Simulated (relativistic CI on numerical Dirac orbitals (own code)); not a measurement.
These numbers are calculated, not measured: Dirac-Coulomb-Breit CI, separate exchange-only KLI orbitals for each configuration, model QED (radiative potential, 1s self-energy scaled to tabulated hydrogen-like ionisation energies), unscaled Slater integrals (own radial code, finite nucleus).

The strongest absorption lines from the ground level of an ion, among the configurations computed and to levels below about 903 eV (vacuum wavelength in nm, gf): 2.6118 (0.0012), 3.5931 (3.3), 4.2617 (1.3).

Which ion is it?
A. Fl50+
B. Sg42+
C. Sg44+
D. Ds46+

B. Sg42+ has 64 electrons and the ground level 4f14 5s2 5p2 3P_0; the strongest line goes to 4f14 5s2 5p 5d 3D°_1. The pattern of lines fixes the number of electrons, and along that sequence the line energies rise steadily with the charge (about as its square where n changes within one kind of shell, about linearly where n is kept but much faster in heavy ions where fine structure, which grows about as Z⁴, sets the gap, and irregularly where shells cross), which fixes Z. Configurations outside the model, such as inner-shell arrays, can give stronger lines. At this charge energies of transitions that change n are usually good to better than 1 %, and those within a shell (Δn = 0) to a few per cent.

LS names give the leading component of a level, which can be under half, so a name can repeat, a term be missing and a line seem to break the LS rules.

Run time: the run behind this needed 0.97 s of wall time on one thread (processor not recorded).
